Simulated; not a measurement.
Cost and result up the ladder for MgMe(iPr) (C₄H₁₀Mg) (15 atoms). Total charge 0; singlet. Geometry: PBE-D4/def2-SVP.

```tsv
atom	x (Å)	y (Å)	z (Å)
C1	1.702	2.353	-1.582
C2	-0.840	-0.561	0.195
C3	-1.052	-0.295	1.694
C4	-0.337	-1.994	-0.045
Mg5	0.431	0.909	-0.713
H6	1.906	2.138	-2.653
H7	2.689	2.405	-1.070
H8	1.263	3.374	-1.537
H9	-1.831	-0.462	-0.309
H10	-1.498	0.703	1.896
H11	-0.100	-0.345	2.270
H12	-1.731	-1.049	2.162
H13	-1.013	-2.758	0.414
H14	-0.258	-2.248	-1.124
H15	0.667	-2.169	0.402
```

The program on 4 threads of Arm Neoverse N1 on a shared host. Times are rough, and most runs start from the orbitals of an earlier one. ωB97M-V/def2-TZVP serves as the yardstick here, not as an exact answer. Differences are given only for rows in sets of like size (and for xTB, whose basis is part of the method), since another set adds its own error. Binding counts from free atoms at the same level (C triplet, Mg singlet, H doublet; other spins of the atoms weren't run), without zero-point energy or a counterpoise term.

B3LYP takes the VWN-RPA correlation. Correlated methods freeze 5 core orbitals; core or outer-core shells of Mg are correlated, in sets that lack core-valence functions. The rows differ in basis, and correlated rows in double-zeta sets carry the largest basis error. Another isomer (singlet) lies 0.14 eV lower at PBE0-D4/def2-TZVP; other spin states weren't run for this one.

Correlated methods converge slowly with the basis, most of all in double-zeta sets.

```
                         level  functions  binding energy per atom (eV)  difference from ωB97M-V/def2-TZVP (eV)
                 MP2/def2-TZVP        216                          3.61                                   -0.10
              CCSD(T)/def2-SVP        124                          3.57                                       –
               PBE-D4/def2-SVP        124                          3.80                                       –
          r2SCANh-D4/def2-TZVP        216                          3.72                                    0.00
             ωB97M-V/def2-TZVP        216                          3.71                                    0.00
            B3LYP-D4/def2-TZVP        216                          3.72                                    0.00
              PBE0-D4/def2-SVP        124                          3.77                                       –
PBE-D4/def2-TZVP (with forces)        216                          3.77                                    0.06
             PBE0-D4/def2-TZVP        216                          3.73                                    0.02
           r2SCAN-D4/def2-TZVP        216                          3.73                                    0.02
```

(1) Estimate how long each takes.

Results:

(1) PBE-D4/def2-SVP 1.9 s; PBE0-D4/def2-SVP 2.3 s; MP2/def2-TZVP 3.6 s; PBE-D4/def2-TZVP (with forces) 3.8 s; B3LYP-D4/def2-TZVP 4.4 s; PBE0-D4/def2-TZVP 4.9 s; r2SCAN-D4/def2-TZVP 6.5 s; r2SCANh-D4/def2-TZVP 8 s; ωB97M-V/def2-TZVP 14 s; CCSD(T)/def2-SVP 25 s. On shared hardware such times vary by a factor of up to 3.
